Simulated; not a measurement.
I IV, 50 electrons, occupied as [Kr] 4d9 5s2 5p2 4f1 (not the ground configuration). Calculated with a radial shooting solver on a logarithmic mesh with Libxc functionals: Dirac Kohn-Sham, LDA (Slater exchange, Perdew-Wang correlation), spin-unpolarised, spherical densities, point nucleus; open shells fill j = l - 1/2 first.

Radial electron density D(r) = 4 pi r^2 rho(r):

```
   r/bohr * D(r) (the largest magnitude, 88.5, reaches the edge; | marks zero)
 0.001681 |  *
 0.001942 |   *
 0.002225 |    *
 0.002569 |     *
 0.002967 |      *
 0.003427 |        *
 0.003957 |          *
  0.00457 |             *
 0.005278 |                *
 0.006096 |                   *
  0.00704 |                       *
  0.00813 |                          *
 0.009315 |                              *
  0.01076 |                                  *
  0.01242 |                                     *
  0.01435 |                                        *
  0.01657 |                                          *
  0.01914 |                                          *
   0.0221 |                                          *
  0.02552 |                                        *
  0.02948 |                                       *
  0.03404 |                                     *
  0.03932 |                                     *
  0.04504 |                                      *
  0.05202 |                                          *
  0.06008 |                                               *
  0.06938 |                                                   *
  0.08013 |                                                      *
  0.09254 |                                                     *
   0.1069 |                                                  *
   0.1234 |                                            *
   0.1425 |                                       *
   0.1646 |                                      *
   0.1886 |                                        *
   0.2178 |                                            *
   0.2515 |                                             *
   0.2905 |                                         *
   0.3355 |                                *
   0.3875 |                       *
   0.4475 |                *
   0.5168 |              *
   0.5968 |               *
   0.6893 |                *
    0.796 |               *
    0.912 |            *
    1.053 |        *
    1.216 |     *
    1.405 |   *
    1.622 |  *
    1.874 | *
    2.164 | *
    2.499 |*
    2.886 |*
    3.333 *
    3.818 *
     4.41 *
    5.093 *
    5.882 *
    6.793 *
    7.845 *
```

D(r) has 4 maxima, at r = 0.0191, 0.0841, 0.242, 0.689 bohr, and minima at 0.0375, 0.159, 0.513 bohr, inside which lie 2.03, 11.19, 29.02 electrons.

The run behind this took 0.19 s of wall time on one thread (processor not recorded).
